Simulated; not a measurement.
Program: an electronic-structure code. Geometries: PBE0-D4/def2-TZVP. ΔE: electronic, gas phase. CBS: MP2 limit from def2 TZ/QZ plus the TZ coupled-cluster correction, frozen cores. This one scheme is used for every species. DFT in def2-TZVPP. One conformer a species, not always the lowest.

`[SiH3][AlH][SH]` + `C=N` → `C=[N][AlH][SiH3]` + H₂S  (ligand exchange at the Al–S bond)

**Question.** Is it downhill or uphill in electronic energy at CCSD(T)/CBS, and by how much? (An estimate is asked.)

**Answer.** Computed: Uphill: ΔE = +41.4 kJ/mol.

**Question.** What do these levels give: r2SCANh-D4, BHLYP-D4, CAM-B3LYP-D4, ωB97X-V, BLYP, r2SCAN, PBE0, r2SCANh, MP2/def2-SVP, CCSD(T)/def2-TZVPP, SCS-MP2/def2-QZVPP, HF/CBS(def2)? (Estimate.)

**Answer.** The calculation gave: r2SCANh-D4 37.3, BHLYP-D4 35.3, CAM-B3LYP-D4 30.1, ωB97X-V 38.7, BLYP 28.1, r2SCAN 36.1, PBE0 41.9, r2SCANh 37.6, MP2/def2-SVP 35.5, CCSD(T)/def2-TZVPP 39.7, SCS-MP2/def2-QZVPP 38.3, HF/CBS(def2) 38.1 kJ/mol.

**Question.** What do rigid-rotor, harmonic-oscillator terms from PBE0-D4/def2-TZVP frequencies (298.15 K, 1 bar) make of the CCSD(T)/CBS value? (Best estimate.)

**Answer.** Computed: ΔZPE = -11.3 kJ/mol, ΔH = +32.2 kJ/mol, ΔS = -5 J/(mol·K), ΔG = +33.7 kJ/mol. Modes under 50 cm⁻¹ make the entropy rough.

Largest T1 diagnostic among the species: 0.015.

From BLYP to BHLYP (50 % exact exchange), in def2-TZVPP and without D4, ΔE moves by +6.4 kJ/mol. Leaving LDA and LC-ωPBE aside and taking each functional with its dispersion term where it has one, the values, not all of them listed here, spread over 15.3 kJ/mol, from BLYP-D4 to PBE-QIDH. LDA lies −7.7 kJ/mol from PBE without D4. At CCSD(T), def2-SVP lies −6.0 kJ/mol from the extrapolated value and def2-TZVPP −1.7 kJ/mol.

Wall-clock times of runs on species here (3 to 10 atoms): CCSD(T)/def2-SVP single point (4 runs), 0.15 to 3.3 s each; B3LYP-D4/def2-TZVPP single point (4 runs), 0.25 to 4.7 s each; PBE0-D4/def2-TZVP relaxation (4 runs), 0.6 s to 3.9 min each; PBE0-D4/def2-TZVP vibrational analysis (4 runs), 2.9 s to 2.1 min each. They ran on 2 threads of Arm Neoverse V2 or Intel Xeon 6975P-C (where recorded). Some hosts were shared with other jobs. The program was a development build.
